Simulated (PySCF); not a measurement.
CF4, charge +1, doublet, at the geometry optimised at the base level (a state made from the parent by changing its charge; the spin is typed, not shown lowest). Base run: PySCF with HF/6-31G, frequencies.

PySCF was given this input:
```python
from pyscf import gto, scf
from pyscf.hessian import thermo

mol = gto.M(
    atom='''
F     0.02418112   -1.10100473   -0.83901054
C     0.13331277   -0.11651182   -0.02163035
F    -0.30371208    1.14066652   -0.60715461
F    -1.03931302    0.03310166    0.82506399
F     1.22996881    0.00491109    0.63552140
''',
    basis='6-31g',
    charge=1,
    spin=1,
    verbose=3,
)

mf = scf.UHF(mol)
mf.kernel()
hess = mf.Hessian().kernel()
freq = thermo.harmonic_analysis(mf.mol, hess)
print('frequencies / cm-1', freq['freq_wavenumber'].round(1))
th = thermo.thermo(mf, freq['freq_au'], 298.15, 101325)
thermo.dump_thermo(mf.mol, th)
```

Each row names what was changed in the base input (with any setting that the change needs).

```
change                                             lowest frequency (cm⁻¹, imaginary negative)  highest frequency (cm⁻¹)  ZPE (kcal/mol)  G - E (kcal/mol)  S (cal/mol/K)  symmetry number
-------------------------------------------------  -------------------------------------------  ------------------------  --------------  ----------------  -------------  ---------------
base                                                                                       346                      1877           11.37             -5.84           68.5                2
rotations projected out = off                                                                1                      1877           11.37            -12.66           95.3                2
geometry = optimised, then displaced by 0.05 Å                                             248                      1758            9.20             -8.67           71.7                1
pressure (Pa) = 1000                                                                       346                      1877           11.37             -8.57           77.6                2
basis, same geometry = cc-pVDZ                                                             394                      1895           11.26             -5.89           68.0                2
temperature (K) = 100                                                                      346                      1877           11.37              6.58           55.9                2
basis, same geometry = STO-3G                                                              329                      2240           12.36             -4.92           69.0                2
temperature (K) = 400                                                                      346                      1877           11.37            -13.06           73.3                2
geometry = the start, not optimised at this level                                          259                      1591           11.11             -5.70           67.2                4
```

Harmonic values, unscaled, for an ideal gas; the base geometry was optimised at the base level, and rows that don't name a geometry use it. With rotations not projected out, the near-zero frequencies are leftover rotations whose values are numerical noise; the real ones are counted again as vibrations, so that row's S and G - E are artefacts.

Open shells are given as the SCF converged; they aren't shown to be the lowest states, and a large step between rows can be another state.
